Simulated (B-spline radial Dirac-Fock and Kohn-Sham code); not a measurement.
Form factor and incoherent scattering function of No

System: neutral nobelium in the configuration [Rn] 5f14 6d2 (not the ground configuration).

Input of the calculation (task.json; shells as n, l, electrons):

```json
{"items": [{
  "Z": 102,
  "q": 0,
  "cfg": [[1, 0, 2], [2, 0, 2], [2, 1, 6], [3, 0, 2], [3, 1, 6], [3, 2, 10], [4, 0, 2], [4, 1, 6], [4, 2, 10], [4, 3, 14], [5, 0, 2], [5, 1, 6], [5, 2, 10], [5, 3, 14], [6, 0, 2], [6, 1, 6], [6, 2, 2]],
  "A": 259,
  "rrms": 5.8989,
  "do": ["scatter"],
  "s": [0.0, 0.05, 0.1, 0.15, 0.2, 0.25, 0.3, 0.35, 0.4, 0.45, 0.5, 0.6, 0.7, 0.8, 0.9, 1.0, 1.1, 1.2, 1.4, 1.6, 1.8, 2.0, 2.5, 3.0, 3.5, 4.0, 5.0, 6.0],
  "pz": [0, 0.1, 0.15, 0.21, 0.31, 0.45, 0.65, 0.95, 1.4, 2.0, 2.9, 4.3, 6.2, 9.0, 13.0, 19.0, 28.0, 40.0, 59.0, 86.0, 120.0],
  "hv_scatter": [1000, 5000, 10000, 20000, 50000, 100000, 500000, 1000000]
}]}
```

Launch: `python xray_run.py task.json out`

The computed values come from a B-spline atomic structure program: Dirac-Fock orbitals of the configuration average with a finite nucleus. f₀ is the Fourier transform of the spherical electron density, S the Waller-Hartree incoherent function, and s = sin θ/λ.

```csv
s (Å⁻¹),f₀,S
0,102.000,0.000
0.05,100.315,2.198
0.1,96.855,5.468
0.15,92.627,8.885
0.2,87.861,12.209
0.25,82.888,15.230
0.3,78.005,18.004
0.35,73.399,20.627
0.4,69.159,23.141
0.45,65.308,25.545
0.5,61.827,27.840
0.6,55.831,32.138
0.7,50.877,36.105
0.8,46.720,39.758
0.9,43.181,43.118
1,40.121,46.235
1.1,37.431,49.149
1.2,35.021,51.864
1.4,30.789,56.622
1.6,27.106,60.469
1.8,23.883,63.613
2,21.135,66.319
2.5,16.344,72.125
3,13.743,77.050
3.5,12.051,81.067
4,10.561,84.182
5,7.892,88.509
6,6.107,91.452
```

f₀ starts at the number of electrons, 102, and has fallen to half at s ≈ 0.70 Å⁻¹. The sum of ⟨r²⟩ over the electrons is 107.2 bohr². It fixes the forward electron scattering factor, f_e(0) = (a₀/3)Σ⟨r²⟩ = 18.915 Å.
